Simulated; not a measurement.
Values are calculated unless marked as measured or tabulated.
Th2+, 88 electrons, occupied as [Xe] 4f14 5d10 5f1 6s1 6p6 6d1 7p1 (not the ground configuration). Code: a radial shooting solver on a logarithmic mesh with Libxc functionals. Model: scalar-relativistic Kohn-Sham, r2SCAN, spin-polarised, spherical densities, finite nucleus; open shells are filled with parallel spins first (spin-orbit coupling, left out, can overturn this in heavy ions); meta-GGA in the generalised Kohn-Sham scheme; Fermi nuclear charge, rms radius 5.7848 fm.

Local quantities along the radius. ELF = 1/(1 + alpha^2) is the electron localisation function; alpha = (tau - tau_W)/tau_unif compares the Pauli kinetic energy density with that of the uniform gas (summed over spins); 4 pi r^2 rho is in e/bohr; r v_xc is r times the local exchange-correlation potential of spin up (hartree bohr, multiplicative part alone). tau is taken from the large components.

| r (bohr) | ELF | alpha | 4 pi r^2 rho | r v_xc |
|---|---|---|---|---|
| 0.001706 | 0.999 | 0.02815 | 38.75 | -0.2393 |
| 0.002349 | 0.999 | 0.03572 | 55.84 | -0.2902 |
| 0.003235 | 0.998 | 0.04890 | 76.94 | -0.3513 |
| 0.004455 | 0.995 | 0.07384 | 99.78 | -0.4217 |
| 0.006135 | 0.984 | 0.1263 | 119.4 | -0.5006 |
| 0.008516 | 0.939 | 0.2544 | 129.0 | -0.5900 |
| 0.01173 | 0.756 | 0.5676 | 124.6 | -0.6363 |
| 0.01615 | 0.425 | 1.162 | 114.7 | -0.5634 |
| 0.02224 | 0.352 | 1.357 | 119.8 | -0.6984 |
| 0.03063 | 0.592 | 0.8299 | 150.2 | -0.8981 |
| 0.04218 | 0.744 | 0.5866 | 175.5 | -1.060 |
| 0.05809 | 0.564 | 0.8786 | 157.9 | -1.064 |
| 0.08 | 0.352 | 1.356 | 138.9 | -0.9848 |
| 0.1102 | 0.629 | 0.7682 | 164.5 | -1.432 |
| 0.1517 | 0.641 | 0.7479 | 147.4 | -1.472 |
| 0.2089 | 0.298 | 1.535 | 101.2 | -1.138 |
| 0.2877 | 0.649 | 0.7350 | 118.7 | -1.765 |
| 0.3962 | 0.636 | 0.7562 | 89.77 | -1.698 |
| 0.5456 | 0.307 | 1.501 | 43.27 | -1.399 |
| 0.7514 | 0.650 | 0.7339 | 34.31 | -1.591 |
| 1.035 | 0.477 | 1.047 | 18.91 | -1.361 |
| 1.437 | 0.374 | 1.294 | 9.382 | -1.334 |
| 1.978 | 0.615 | 0.7908 | 5.496 | -1.266 |
| 2.724 | 0.229 | 1.833 | 1.829 | -0.8187 |
| 3.752 | 0.140 | 2.477 | 0.6094 | -0.8223 |
| 5.167 | 0.313 | 1.481 | 0.2586 | -0.7458 |
| 7.115 | 0.090 | 3.171 | 0.03927 | -0.2304 |
| 9.798 | 0.002 | 23.71 | 0.001208 | -0.1117 |

On this mesh the ELF has minima near r = 0.019, 0.080, 0.21, 0.55, 1.2, 3.2 bohr, which separate the shells, and maxima near 0.042 (0.74), 0.13 (0.71), 0.34 (0.72), 0.75 (0.65), 2.0 (0.62), 5.2 (0.31).

Self-consistent cycle (total energy in hartree, residual of the potential): 1: -26418.41738, 2e+01; 2: -26430.60485, 8e+00; 3: -26433.93386, 1e+00; 4: -26434.17152, 2e-01; 5: -26434.18291, 6e-02; 6: -26434.20486, 2e-02; 7: -26434.20535, 7e-04; 8: -26434.20533, 2e-04; 9: -26434.20534, 3e-05; 10: -26434.20534, 2e-06.

Timing: the run behind this took 0.43 s on one thread (processor not recorded).
